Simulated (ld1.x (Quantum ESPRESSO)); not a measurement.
**Pseudopotential generation for rhenium: RRKJ, BLYP, scalar-relativistic.**

The input file (ld1.x (Quantum ESPRESSO) 7.5):

```
&input
   title='Re', zed=75., rel=1, dft='BLYP', iswitch=3,
   config='[Xe] 4f14 5d5.5 5f-2 6s1.5 6p0',
   nld=4, rlderiv=2.35, eminld=-5.0, emaxld=5.0, deld=0.02
 /
 &inputp
   pseudotype=2, tm=.false., lloc=-1, rcloc=1.65,
   nlcc=.false.,
   file_pseudopw='Re.UPF', file_wfcaegen='ae.wfc', file_wfcncgen='nc.wfc', file_beta='beta', file_chi='chi'
 /
4
6S  1  0   1.50   0.00  1.90  1.90  0.0
5P  2  1   6.00   0.00  1.40  1.40  0.0
5D  3  2   5.50   0.00  2.15  2.15  0.0
5F  4  3  -2.00   0.05  2.10  2.10  0.0
 &test
   configts(1)='5p6 5d5.5 6s1.5 6p0'
 /
```

Command:

```bash
ld1.x < Re.in > Re.out
```

Resulting log (shortened: banner, matrices, multipoles, cross overlaps and the repeated all-electron block are left out):

```
[... start of the log left out ...]
     s(1S/1S) =  1.000000  <r> =   0.0180  <r2> =    0.0004  r(max) =   0.0112
     s(2S/2S) =  1.000000  <r> =   0.0762  <r2> =    0.0069  r(max) =   0.0644
     s(2P/2P) =  1.000000  <r> =   0.0683  <r2> =    0.0057  r(max) =   0.0527
     s(3S/3S) =  1.000000  <r> =   0.1974  <r2> =    0.0446  r(max) =   0.1818
     s(3P/3P) =  1.000000  <r> =   0.1979  <r2> =    0.0454  r(max) =   0.1795
     s(4S/4S) =  1.000000  <r> =   0.4405  <r2> =    0.2191  r(max) =   0.4148
     s(4P/4P) =  1.000000  <r> =   0.4686  <r2> =    0.2497  r(max) =   0.4306
     s(3D/3D) =  1.000000  <r> =   0.1792  <r2> =    0.0376  r(max) =   0.1470
     s(5S/5S) =  1.000000  <r> =   1.0360  <r2> =    1.2062  r(max) =   0.9347
     s(5P/5P) =  1.000000  <r> =   1.2106  <r2> =    1.6628  r(max) =   1.0592
     s(4D/4D) =  1.000000  <r> =   0.5000  <r2> =    0.2896  r(max) =   0.4415
     s(4F/4F) =  1.000000  <r> =   0.5808  <r2> =    0.4200  r(max) =   0.4148
     s(5D/5D) =  1.000000  <r> =   1.9853  <r2> =    4.8514  r(max) =   1.4298
     s(6S/6S) =  1.000000  <r> =   3.1330  <r2> =   11.2724  r(max) =   2.5728
     s(6P/6P) =  1.000000  <r> =   5.0186  <r2> =   30.0321  r(max) =   3.7906

     ------------------------ End of All-electron run ------------------------

     --------------------- Generating NC pseudopotential ---------------------

      Generating local potential from pseudized AE potential:
      Matching radius rcloc =   1.6500

      Local pseudo, rcloc= 1.661 Estimated cut-off energy=     9.15 Ry
     Message from routine compute phi:
     negative determinant

      ld=   0.946769 f2ae  0.952278 faenor  0.102128
           0        1276        1275   100.23444443975541

 %%%%%%%%%%%%%%%%%%%%%%%%%%%%%%%%%%%%%%%%%%%%%%%%%%%%%%%%%%%%%%%%%%%%%%%%%%%%%%
     Error in routine compute_chi (1):
     n is too large
 %%%%%%%%%%%%%%%%%%%%%%%%%%%%%%%%%%%%%%%%%%%%%%%%%%%%%%%%%%%%%%%%%%%%%%%%%%%%%%

     stopping ...
```

The run stopped because the Bessel-function wave could not be built (negative determinant in compute_phi), and the routine for χ then failed on it.

The run took about 0.18 s on one core of a shared server CPU.
